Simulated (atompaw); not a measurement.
# Building the PAW (atompaw) potential for holmium (Ho) (PBE, scalar-relativistic).

holmium, PAW, made with atompaw 4.2.0.5 (PBE, scalar-relativistic). Core [Kr], reference 4d10 4f11 5s2 5p6 5d0 6s1 6p0 (charge +1). Waves: 5s (bound): rc 1.55 bohr; 6s (bound): rc 2.55 bohr; 5p (bound): rc 2.00 bohr; 6p (bound, empty): rc 2.55 bohr; 4d (bound): rc 0.75 bohr; 5d (bound, empty): rc 1.20 bohr; 4f (bound): rc 1.55 bohr; 4f channel at 0.85 Ry: rc 1.55 bohr. Local part: vpsmatchnc scheme with l = 4 at 1 Ry, radius 2.20 bohr. Core correction: smooth core density matched at 1.45 bohr. Augmentation charge: sinc compensation charge, radius 1.90 bohr; PAW radius 2.55 bohr; waves and projectors: custom polynom2 7 10 vanderbiltortho.

Task: Is a potential produced?

Result: No. atompaw 4.2.0.5 stopped with "atompaw: The overlap operator has at least one negative eigenvalue!": the overlap operator built from these waves and projectors is not positive definite.

The atompaw run behind this lasted 18 s of wall time on one thread (processor not recorded).
